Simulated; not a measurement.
Program: an electronic-structure code. Geometries: PBE0-D4/def2-TZVP. ΔE: electronic, gas phase. CBS: MP2 limit from def2 TZ/QZ plus the TZ coupled-cluster correction, frozen cores. DFT in def2-TZVPP. B3LYP here is the variant with VWN-RPA as its local correlation; programs differ in this. For Se outer-core shells are correlated without core-valence functions, which leaves a few kJ/mol of doubt a bond. Scalar relativity is left out up to krypton. One conformer a species, not always the lowest.

Consider the formal exchange of groups at a B–Se bond: `CC[Se]B(O)O` + thiophene → `OB(O)c1ccsc1` + `CC[SeH]`.

| level | ΔE (kJ/mol) | difference from CCSD(T)/CBS |
| --- | --- | --- |
| PBE-D4 | 31.8 | -1.2 |
| r2SCAN-D4 | 32.6 | -0.4 |
| PBE0-D4 | 31.8 | -1.2 |
| B3LYP-D4 | 28.7 | -4.3 |
| ωB97X-V | 31.0 | -2.0 |
| ωB97M-V | 30.5 | -2.5 |
| B2PLYP | 30.1 | -2.9 |
| PBE | 31.5 | -1.5 |
| r2SCAN | 33.0 | 0.0 |
| PBE0 | 31.7 | -1.3 |
| B3LYP | 27.8 | -5.2 |
| HF/def2-TZVPP | 26.9 | -6.1 |
| MP2/def2-TZVPP | 34.7 | 1.7 |
| SCS-MP2/def2-TZVPP | 31.8 | -1.2 |
| CCSD/def2-TZVPP | 30.1 | -2.9 |
| CCSD(T)/def2-TZVPP | 30.8 | -2.2 |
| HF/def2-QZVPP | 26.2 | -6.8 |
| MP2/def2-QZVPP | 35.7 | 2.7 |
| SCS-MP2/def2-QZVPP | 32.6 | -0.4 |
| HF/CBS(def2) | 26.1 | -6.9 |
| MP2/CBS(def2) | 36.9 | 3.9 |
| CCSD/CBS(def2) | 32.3 | -0.7 |
| CCSD(T)/CBS | 33.0 | 0 |

Largest T1 diagnostic among the species: 0.013.

In def2-TZVPP, CCSD(T) changes the Hartree–Fock value by +3.9 kJ/mol (the triples alone add +0.7 kJ/mol) and MP2 changes it by +7.8 kJ/mol.

CCSD(T)/CBS has its own doubt, a few kJ/mol and more with outer-core shells, so smaller differences from it don't rank the levels.

Wall-clock times of runs on species here (9 to 13 atoms): PBE-D4/def2-TZVPP single point (4 runs), 1.8 to 3.5 s each on 2 to 4 threads, plus one NVIDIA H100 GPU for 2 of the runs; PBE0-D4/def2-TZVP vibrational analysis (2 runs), 1.9 to 2.3 min each on 2 to 4 threads. They ran on AMD EPYC 7R13 or AMD EPYC 7R43 (where recorded). Some hosts and some GPUs were shared, and the program was a development build.
